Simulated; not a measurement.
Reactions of CH₅AlClN, SMILES `C[NH][AlH][Cl]`.

Calculated with an electronic-structure code (gas phase, PBE0-D4/def2-TZVP geometries, no zero-point term in ΔE). CCSD(T)/CBS is the MP2 limit (def2-TZVPP, def2-QZVPP) plus CCSD(T) − MP2 in def2-TZVPP, frozen cores. This one scheme is used for every species. Functionals use def2-TZVPP. B3LYP here is the variant with VWN-RPA as its local correlation; programs differ in this. Elements past krypton have def2 core potentials. For Se, Sn outer-core shells are correlated without core-valence functions, which leaves a few kJ/mol of doubt a bond. Scalar relativity is left out up to krypton. Each species was taken in one conformer, which may not be the lowest. Close contacts that the SMILES don't draw, and that count in the energies: O···B 1.68 Å in `BCO`.

```tsv
reaction	CCSD/CBS(def2) (eV)	PBE-D4 (eV)	B2PLYP (eV)	B3LYP-D4 (eV)
`C[NH][AlH][Cl]` + `O[SiH2][SiH3]` → `O[SiH]([SiH3])[AlH][Cl]` + CH₃NH₂	1.01	0.79	1.06	0.99
`C[NH][AlH][Cl]` + dimethylamine → `C[N](C)[AlH][Cl]` + CH₃NH₂	0.03	0.01	0.03	0.02
`C[NH][AlH][Cl]` + `BCO` → `BC[O][AlH][Cl]` + CH₃NH₂	-0.47	-0.31	-0.45	-0.50
`C[NH][AlH][Cl]` + `C[O][SnH2][SeH]` → `C[O][SnH]([CH3])[SeH]` + `[NH2][AlH][Cl]`	-0.87	-0.76	-0.81	-0.77
`C[NH][AlH][Cl]` + HCl → `[Cl][AlH][Cl]` + CH₃NH₂	-0.68	-0.64	-0.67	-0.64
`C[NH][AlH][Cl]` + H₂ → `[AlH2][Cl]` + CH₃NH₂	0.81	0.84	0.82	0.86
```

Task: Give the CCSD(T)/CBS values in the same order. (Estimate.)

Result: The calculation gave: 1.00, 0.01, -0.41, -0.88, -0.67, 0.85 eV.

Largest T1 diagnostic: 0.012, for `O[SiH]([SiH3])[AlH][Cl]`.

Wall times of runs on species here (2 to 13 atoms): PBE0-D4/def2-TZVPP single point (15 runs), 0.05 to 8 s each on 2 to 4 threads, plus one NVIDIA H100 GPU for one of the runs; PBE0-D4/def2-TZVP vibrational analysis (13 runs), 0.15 s to 7.6 min each on 2 to 4 threads. They ran on various AMD EPYC and Arm Neoverse processors (where recorded). Some hosts and some GPUs were shared, so the times are rough. The program was a development build.
